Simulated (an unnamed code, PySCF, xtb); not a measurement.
Reaction R1 → P1 (succinonitrile, anti → gauche conformer), each structure at its B3LYP-D3(BJ)/def2-TZVP stationary point, reached from a drawn start; harmonic modes at that level show minima.
P1, C4H4N2 (SMILES N#CCCC#N) (charge 0, multiplicity 1):
```xyz
10

N     -2.07790     1.61276    -0.65721
C     -1.49179     0.69970    -0.27910
C     -0.73928    -0.46363     0.17488
C      0.74219    -0.42038    -0.25400
C      1.48734     0.64873     0.39980
N      2.06768     1.48394     0.93439
H     -1.20131    -1.35942    -0.24397
H     -0.81439    -0.53314     1.26122
H      1.21033    -1.37328    -0.00063
H      0.81712    -0.29537    -1.33537
```
R1, C4H4N2 (SMILES N#CCCC#N) (charge 0, multiplicity 1, Z-matrix in Å and degrees):
```
C
H 1 1.0912
H 1 1.0912 2 107.25
C 1 1.4572 2 109.06 3 -117.98
N 4 1.1492 2 151.07 1 177.56
C 1 1.5440 2 110.12 3 119.82
H 6 1.0912 1 110.12 2 62.02
H 6 1.0912 7 107.25 1 -119.82
C 6 1.4572 7 109.06 8 -117.98
N 9 1.1492 7 151.07 6 177.56
```

P less R. No zero-point or thermal terms. One arrangement of each flexible species, with no search for the lowest.

Correlated levels freeze the cores.

Programs: unnamed code (Gaussian basis) for Hartree–Fock, density functionals and correlated methods; PySCF for the D3/D4 terms; xtb for the GFN methods. Each number belongs to the level named beside it.

| level | reaction energy (meV) |
|---|---|
| GFN2-xTB | 31.7 |
| HF/cc-pVDZ | 50.4 |
| HF/cc-pVQZ | 57.8 |
| BLYP/def2-TZVPP | 49.0 |
| BLYP-D4/def2-TZVPP | 33.8 |
| PBE0-D3(BJ)/def2-TZVPP | 44.1 |
| CAM-B3LYP-D4/def2-TZVPP | [?] |
| MP2/cc-pVQZ | [?] |
| CCSD(T)/cc-pVDZ | [?] |

Problem. Fill in the missing entries.

Solution. 
- CAM-B3LYP-D4/def2-TZVPP, reaction energy (meV): 41.6
- MP2/cc-pVQZ, reaction energy (meV): 35.1
- CCSD(T)/cc-pVDZ, reaction energy (meV): 29.8

The unnamed code is a program for electronic structure.
